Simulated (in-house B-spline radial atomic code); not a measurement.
# Binding energies in the lawrencium ion Lr⁴⁷⁺

NIST's tabulated ground configuration is [Kr] 4d10 4f10; each binding energy is the energy of the ion with one electron taken from that subshell, relaxed, less that of the parent. All numbers are computed (Dirac-Hartree-Fock, average of configuration; Fermi nucleus of rms radius 5.94651 fm) with a radial B-spline atomic code at the basis-set limit, not measured. Energies include first-order Breit, QED and recoil terms.

```tsv
subshell	X-ray name	binding energy (eV)	-ε (eV)	relaxation (eV)
1s	K	155002	156196.9	90.5
2s	L1	32111.3	32321.0	44.4
2p1/2	L2	31127.3	31347.3	51.1
2p3/2	L3	24376	24505.2	42.5
3s	M1	9905.3	9960.4	17.8
3p1/2	M2	9457.4	9514.2	19.5
3p3/2	M3	7830.7	7865.3	15.6
3d3/2	M4	7152.2	7185.4	19.1
3d5/2	M5	6849.6	6877.6	17.8
4s	N1	4024.3	4039.0	3.7
4p1/2	N2	3814.7	3829.3	4.0
4p3/2	N3	3333.3	3341.3	2.8
4d3/2	N4	3008.5	3015.4	3.2
4d5/2	N5	2921.6	2926.9	2.9
4f	N6,7	2502.2	2506.7	3.6
```

Relaxation = -ε minus the binding energy without Breit, QED and recoil terms.

Emission lines follow as differences of binding energies, with λ = 12398.42 eV·Å / E:

```tsv
line	holes	energy (eV)	wavelength (Å)
K-L3	1s → 2p3/2	130626.5	0.094915
K-L2	1s → 2p1/2	123875.2	0.10009
K-M3	1s → 3p3/2	147171.8	0.084245
L3-M5	2p3/2 → 3d5/2	17526.4	0.70741
L2-M4	2p1/2 → 3d3/2	23975.1	0.51714
L1-M3	2s → 3p3/2	24280.6	0.51063
L3-M1	2p3/2 → 3s	14470.7	0.85679
L2-N4	2p1/2 → 4d3/2	28118.8	0.44093
```

What screening constant σ does Moseley's law, E = (3/4)·13.6057 eV·(Z - σ)², need for K-L3?

σ = -10.14.

Moseley's non-relativistic formula needs a falling, then negative, screening constant for heavy elements, because relativity binds the 1s electron more strongly than the formula allows.

What does it cost to remove both a 1s and a 3d5/2 electron?

162060 eV, which is 205.9 eV more than the two single binding energies together.

What does it cost to remove both a 4s and a 4p1/2 electron?

7915.8 eV, which is 76.84 eV more than the two single binding energies together.

What does it cost to remove both a 1s and a 2p1/2 electron?

186990 eV, which is 863.9 eV more than the two single binding energies together.

Cost: 21 timed runs behind this took 0.57 to 0.96 s of wall time each (median 0.61 s), on one thread (processor not recorded).
